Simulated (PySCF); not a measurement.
From a raw peak list to a structure

Formula C8H5NO. The spectrum was simulated from the full spin Hamiltonian at 700 MHz with 1.2 Hz Lorentzian lines, from shifts rounded to 0.01 ppm and J to 0.1 Hz, couplings under 1 Hz left out.

```csv
region,integral (H),ppm,Hz,height
1,1,9.850,6895.0,100
2,2,8.077,5653.7,75
2,,8.064,5644.7,85
3,2,7.886,5520.4,85
3,,7.873,5511.4,75
```

Theoretical values (PySCF 2.14): shielding tensors at CAM-B3LYP/pcSseg-1 (GIAO), PBE0-D3(BJ)/def2-SVP structure, spin–spin couplings from B3LYP/pcJ-1 (without the spin–dipole term). Gas phase, relativity neglected, single conformer, fast rotation and ring inversion assumed for equivalent nuclei.

Chemical shifts δ = σref − σ; 1H vs TMS, all at this level.

(1) Analyse the multiplets.

(2) What is the compound?

## Answers

(1) 1H NMR (700 MHz, computed): δ 9.85 (s, 1H), 8.07 (d, J = 9.0 Hz, 2H), 7.88 (d, J = 9.0 Hz, 2H). These are first-order names from the parameters used; overlap and second-order distortion can hide them in the list.

(2) SMILES N#Cc1ccc(C=O)cc1.

Numbering as in the mapped SMILES `[N:1]#[C:2][c:3]1[cH:4][cH:5][c:6]([CH:7]=[O:8])[cH:9][cH:10]1`. Each H is labelled by its parent atom.

- δ 9.85: H(C7), hydrogen on an aldehyde carbonyl carbon.
- δ 8.07: H(C5)/H(C9), hydrogen on an aromatic CH, coupled to H(C4)/H(C10) (9.0 Hz).
- δ 7.88: H(C4)/H(C10), hydrogen on an aromatic CH, coupled to H(C5)/H(C9) (9.0 Hz).

The data come from this structure; uniqueness wasn't tested.

Splittings below 1 Hz are ignored in the labels, and close J values are merged. Couplings among chemically equivalent protons are left out too, so labels in AA′BB′ or AA′XX′ sets are apparent multiplicities. Unscaled 3J(H,H) at this level run about 10 % above measured values.

Wall-clock times with 15 atoms in the input: CAM-B3LYP/pcSseg-1 NMR shielding, 30 s; B3LYP/pcJ-1 indirect spin-spin coupling, 50 s. They ran on one thread (processor not recorded). Each time covers all that its run computed.
